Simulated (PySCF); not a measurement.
## Bk⁷⁷⁺: ionisation energy

Bk⁷⁷⁺ [Ar] 3d2 [3d3/2^2, M_J = 2] → Bk⁷⁸⁺ [Ar] 3d1 [3d3/2^1, M_J = 3/2], as a difference of total energies. Calculation: PySCF 2.14, in an even-tempered Gaussian basis (15 s from 31 bohr⁻², ratio 2.8; 13 p from 40 bohr⁻², ratio 2.8; 8 d from 40 bohr⁻², ratio 2.8; 3 f from 120 bohr⁻², ratio 3); the two-component X2C-1e Hamiltonian. Correlated levels: [Ne] frozen; the 72 highest virtual spinors dropped. "Screened" scales the spin-orbit matrix elements by Boettger's factors to mimic the two-electron term; Breit and QED terms are absent.

```csv
method,ionisation energy (eV)
GHF (spin-free),10137.2
GMP2 (spin-free),10136.8
GHF (screened spin-orbit),10290.7
GMP2 (screened spin-orbit),10290.6
```

Breit and QED terms and the two-electron picture change are absent.

The spin-free rows relax to the high-spin LS determinant and lack the spin-orbit shift.

The labels give the starting determinants; with spin-orbit coupling the two ends relaxed to ⟨J²⟩ = 6.00, ⟨L²⟩ = 10.14, ⟨S²⟩ = 1.66 and ⟨J²⟩ = 3.75, ⟨L²⟩ = 6.21, ⟨S²⟩ = 0.96.

For comparison: 10280 ± 120 eV (theoretical estimate listed by NIST; NIST Atomic Spectra Database, ionization energies).
